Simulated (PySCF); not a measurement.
Gas-phase reaction: 3 SnH4 + 2 C4H6 (cyclic) + 2 C2H6 → 3 Sn(CH3)4

Energies from PySCF (xtb for GFN2), thermal terms from the rigid-rotor harmonic-oscillator model, ideal gas at 1 bar. † marks an energy on the PBE0/def2-TZVP geometry and frequencies; other levels use their own. CCSD(T) freezes the core. All species are closed-shell singlets. B3LYP is the form with VWN-RPA correlation. Sn: scalar-relativistic def2 core potential, no spin-orbit coupling. CCSD(T) isn't extrapolated to the basis-set limit. The harmonic model lacks anharmonicity and excited electronic states, which grow with temperature; levels with a mode under 35 cm⁻¹ are left out. Internal rotation in C2H6, Sn(CH3)4 is treated as a harmonic vibration of one conformer, which makes the entropy rough.

ΔH° and ΔS° at 298 K: B3LYP/def2-TZVP† -573 kJ, -431 J/K; BLYP/def2-TZVP† -549 kJ, -431 J/K; CCSD(T)/def2-SVP† -516 kJ, -431 J/K; GFN2-xTB 70 kJ, -394 J/K; HF/def2-TZVP† -509 kJ, -431 J/K.

### Question
With the heat capacities included, give log10 K (1 bar) at 500, 1000, 1400, 1800, 2000 K from B3LYP/def2-TZVP†, BLYP/def2-TZVP†, CCSD(T)/def2-SVP†, GFN2-xTB, HF/def2-TZVP†.

### Answer
```csv
T (K),B3LYP/def2-TZVP†,BLYP/def2-TZVP†,CCSD(T)/def2-SVP†,GFN2-xTB,HF/def2-TZVP†
500,37.9,35.4,31.9,-27.3,31.2
1000,9.5,8.2,6.5,-22.2,6.1
1400,1.7,0.8,-0.5,-20.4,-0.7
1800,-2.5,-3.2,-4.2,-19.3,-4.4
2000,-3.9,-4.6,-5.4,-18.9,-5.6
```
